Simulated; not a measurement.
CH2BN2, SMILES `[C-]#[N+][B-]N` (charge -1, multiplicity 3).

Cartesian coordinates (Å):
```xyz
6

C      2.6560     0.2013    -0.0544
N      1.5045    -0.1041    -0.1043
B      0.1772    -0.5733    -0.1604
N     -1.0558     0.2445    -0.2275
H     -1.6023     0.1075    -1.0677
H     -1.6796     0.1240     0.5595
```
Charge -1, spin multiplicity 3.

Problem. Give the CASSCF energy and the corrected energy for frozen-core SC-NEVPT2@CASSCF(2e,2o)/aug-cc-pVTZ // PBE0-D3(BJ)/def2-TZVPD.

Solution. A triplet with two electrons in two active orbitals is a single configuration, so the CASSCF energy equals the restricted open-shell Hartree–Fock energy.
```
Property                    Value
-------------------  ------------
CASSCF energy        -172.6184 Ha
corrected energy     -173.2661 Ha
```
